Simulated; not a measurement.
All-electron atom: Cs4+ in [Kr] 4d10 5s1 5p3 6p1 (not the ground configuration). All-electron calculation, scalar-relativistic Kohn-Sham, BLYP, spin-polarised, spherical densities, finite nucleus; open shells are filled with parallel spins first (spin-orbit coupling, left out, can overturn this in heavy ions); Fermi nuclear charge, rms radius 4.8041 fm. Program: a radial shooting solver on a logarithmic mesh with Libxc functionals.

Local quantities along the radius. ELF = 1/(1 + alpha^2) is the electron localisation function; alpha = (tau - tau_W)/tau_unif compares the Pauli kinetic energy density with that of the uniform gas (summed over spins). tau is taken from the large components.

```
   r/bohr * ELF (the largest magnitude, 0.999, reaches the edge; | marks zero)
 0.000915 |                                                      *
 0.001065 |                                                      *
  0.00123 |                                                      *
 0.001432 |                                                      *
 0.001667 |                                                      *
 0.001925 |                                                      *
 0.002241 |                                                      *
 0.002609 |                                                      *
 0.003038 |                                                      *
 0.003508 |                                                      *
 0.004084 |                                                      *
 0.004755 |                                                      *
 0.005491 |                                                      *
 0.006393 |                                                      *
 0.007442 |                                                      *
 0.008595 |                                                      *
  0.01001 |                                                      *
  0.01165 |                                                     *
  0.01356 |                                                     *
  0.01566 |                                                    *
  0.01823 |                                                 *
  0.02122 |                                             *
  0.02451 |                                     *
  0.02853 |                           *
  0.03322 |                   *
  0.03836 |                 *
  0.04466 |                   *
  0.05199 |                         *
  0.06053 |                                 *
   0.0699 |                                      *
  0.08138 |                                        *
  0.09474 |                                      *
   0.1094 |                               *
   0.1274 |                     *
   0.1483 |                 *
   0.1713 |                     *
   0.1994 |                              *
   0.2321 |                                      *
   0.2702 |                                         *
    0.312 |                                     *
   0.3633 |                       *
   0.4229 |           *
   0.4884 |             *
   0.5686 |                             *
   0.6619 |                                        *
   0.7644 |                                         *
   0.8899 |                                    *
    1.036 |                         *
    1.206 |                 *
    1.393 |                     *
    1.622 |                                 *
    1.888 |                                       *
     2.18 |                            *
    2.538 |       *
    2.955 |  *
    3.412 |       *
    3.972 |                  *
    4.625 |                    *
    5.384 |           *
    6.218 |   *
    7.238 |*
    8.426 *
```

On this mesh the ELF has minima near r = 0.038, 0.15, 0.42, 1.2, 3.0 bohr, which separate the shells, and maxima near 0.081 (0.75), 0.27 (0.76), 0.76 (0.77), 1.9 (0.72), 4.6 (0.38).

Cost: the calculation behind this took 0.32 s (wall time) on one thread (processor not recorded).
